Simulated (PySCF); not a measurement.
Isomers C₅H₇ClN₂Si:

A. SMILES n1c(Cl)c(C=C)n([SiH3])c1
B. SMILES N1=C(C=C)N([SiH2]Cl)C=C1
C. `n1ncc(C)c(Cl)c1[SiH3]`

Spectrum 1. 13C{1H} NMR (computed): δ 153.2 (C), 138.1 (CH), 129.4 (CH), 126.1 (CH2), 124.6 (CH).

Spectrum 2. 13C{1H} NMR (computed): δ 166.4 (C), 156.8 (C), 155.6 (CH), 137.7 (C), 18.8 (CH3).

Spectrum 3. 13C{1H} NMR (computed): δ 143.8 (C), 141.4 (CH), 133.1 (C), 128.4 (CH), 121.9 (CH2).

[PySCF 2.14: GFN2-xTB geometry; GIAO PBE0/pcSseg-1 shieldings; relativity neglected; no solvent model; rapidly exchanging positions averaged; one computed conformer]

δ = σ(ref) − σ, references computed at the same level: 13C vs TMS. Shifts are as computed. Against solution values, carbons near 30 ppm lie about +3 ppm off and those near 130 ppm about +5 ppm; carbons on Cl a further +6 ppm. Of 1211 compounds with measured shifts, 218 miss one by over three times the rms of a fit or turn the order of signals round; such compounds aren't used in these exercises. Carbons bonded to Cl come out too deshielded.

Which spectrum belongs to which compound?

Answers

1–B, 2–C, 3–A.

- Spectrum 1 (B): 5 13C signals; δC 129.4 is an alkene CH; δC 126.1 is a terminal =CH2 carbon.
- Spectrum 2 (C): 5 13C signals; δC 155.6 is an aromatic CH next to a ring nitrogen; δC 18.8 is a methyl carbon on an aromatic ring.
- Spectrum 3 (A): 5 13C signals; δC 128.4 is an alkene CH; δC 121.9 is a terminal =CH2 carbon.

Timing: 3 timed runs behind this (PBE0/pcSseg-1 NMR shielding; inputs of 16 atoms) needed 65 to 94 s of wall time each, on one thread of Arm Neoverse N1 or Intel Xeon at 2.5 GHz. The hosts were shared with other jobs, which can slow a run.
